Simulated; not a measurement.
Ideal-gas functions of CH5FSeSn (`[CH3][SnH]([F])[SeH]`) at 800 K and 1 bar, from a frequency run at PBE0-D4/def2-TZVP.

Molar mass 233.72 g/mol, point group C1 (symmetry number 1), electronic degeneracy 1, moments of inertia 120.897, 429.333, 486.97 u Å². Harmonic wavenumbers (cm⁻¹, unscaled): 68, 100, 131, 138, 152, 249, 499, 547, 568, 607, 655, 774, 785, 1226, 1447, 1449, 1958, 2442, 3073, 3175, 3177.

Use S(trans) = R[1.5 ln M + 2.5 ln T − 1.1517]; rotational temperatures θ = 24.2544 K / I; S(rot) = R[ln(√π/σ · √(T³/θAθBθC)) + 1.5]; for each mode x = 1.438777 ν̃/T, S = R[x/(eˣ − 1) − ln(1 − e⁻ˣ)] and H = RT x/(eˣ − 1); 1 cm⁻¹ = 0.0119627 kJ/mol; R = 8.31446 J/(mol·K).

Problem. By hand: the entropy, in J/(mol·K).

Solution. Translation 197.4. Rotation: θ = 0.2006, 0.0565, 0.0498 K, giving 131.7. Vibration, mode by mode: 25.79, 22.59, 20.35, 19.92, 19.12, 15.06, 9.49, 8.78, 8.49, 7.99, 7.42, 6.20, 6.10, 3.24, 2.37, 2.36, 1.14, 0.56, 0.22, 0.19, 0.18, in all 187.6. Electronic 0.0. Sum 516.7 J/(mol·K).

Problem. By hand: H − E and G − E in kJ/mol, counted from the electronic energy.

Solution. Zero-point energy ½ × 23220 × 0.0119627 = 138.9; thermal vibration 66.3; translation, rotation and pV give 4 RT = 26.6. H − E = 231.8 kJ/mol, and G − E = 231.8 − 800 × 516.7/1000 = -181.6 kJ/mol.

Vibration gives 36 % of the entropy, 88.7 J/(mol·K) of it from the modes under 150 cm⁻¹: soft modes count most, and the harmonic formula is weakest for them. The sum counts one conformer and one mirror image; others add a mixing term.

Wall times of runs on this molecule (9 atoms): PBE0-D4/def2-TZVP relaxation, 21 s; PBE0-D4/def2-TZVP vibrational analysis, 80 s. They ran on 4 threads of Intel Xeon 6975P-C. The hosts were shared with other jobs. The program was a development build.
